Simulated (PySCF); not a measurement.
C₇H₁₃O, SMILES CCCC[CH]C(C)=O, doublet (GFN2-xTB optimised geometry):

```
21

C      0.270     0.374     0.000
C     -0.266    -0.368     1.219
C      0.205     0.282     2.517
C     -0.326    -0.471     3.754
C      0.097     0.193     4.997
C      0.918    -0.348     6.027
C      1.412    -1.773     5.879
O      1.219     0.326     7.014
H     -0.073    -0.102    -0.916
H      1.358     0.374     0.000
H     -0.072     1.406     0.000
H     -1.358    -0.372     1.190
H      0.072    -1.406     1.189
H     -0.135     1.319     2.551
H      1.296     0.288     2.548
H      0.002    -1.509     3.716
H     -1.421    -0.454     3.697
H     -0.212     1.221     5.136
H      2.006    -1.877     4.973
H      0.571    -2.461     5.828
H      2.027    -2.024     6.739
```

Method: unrestricted B3LYP/def2-SVP run with PySCF 2.14.0.

Task: What are the frontier orbital energies (α orbitals alone; a β orbital can be the lowest empty one) and the dipole moment?

Result: HOMO-2 -9.33 eV, HOMO-1 -6.77 eV, HOMO -6.32 eV, LUMO 0.62 eV, LUMO+1 1.21 eV; dipole moment 3.68 D.

On the same geometry unrestricted PBE/def2-SVP (PySCF) gives HOMO-2 -8.07 eV, HOMO-1 -5.29 eV, HOMO -5.26 eV, LUMO -0.20 eV, LUMO+1 0.68 eV; dipole moment 3.66 D.

Meta-Löwdin charges at B3LYP/def2-SVP: C1 -0.28, C2 -0.15, C3 -0.15, C4 -0.17, C5 -0.07, C6 0.31, C7 -0.33, O8 -0.41, H9 0.09, H10 0.09, H11 0.09, H12 0.08, H13 0.08, H14 0.08, H15 0.08, H16 0.09, H17 0.10, H18 0.11, H19 0.11, H20 0.11, H21 0.11.
